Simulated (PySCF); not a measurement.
PySCF was given this input:
```python
from pyscf import gto, scf, solvent

mol = gto.M(
    atom='''
C    -0.12204909   -0.00422136    0.64509125
F    -0.02347795    1.13289904   -0.27210005
F     0.00314120   -1.13074558   -0.28187669
H     0.91532526    0.00594698    1.11524321
''',
    basis='6-31+g*',
    charge=-1,
    verbose=4,
)

mf = scf.RHF(mol)
mf = mf.PCM()
mf.with_solvent.method = 'IEF-PCM'
mf.with_solvent.eps = 35.688
mf.with_solvent.vdw_scale = 1.1
mf.kernel()
```

### Question
What does this run give for the nuclear repulsion energy, Mulliken (on the basis functions themselves) charges in atom order, HOMO energy?

### Answer

| Item | Value |
|---|---|
| nuclear repulsion energy | 65.4709 Eh |
| Mulliken (on the basis functions themselves) charges in atom order | C1 -0.05, F2 -0.52, F3 -0.52, H4 0.10 |
| HOMO energy | -8.39 eV |
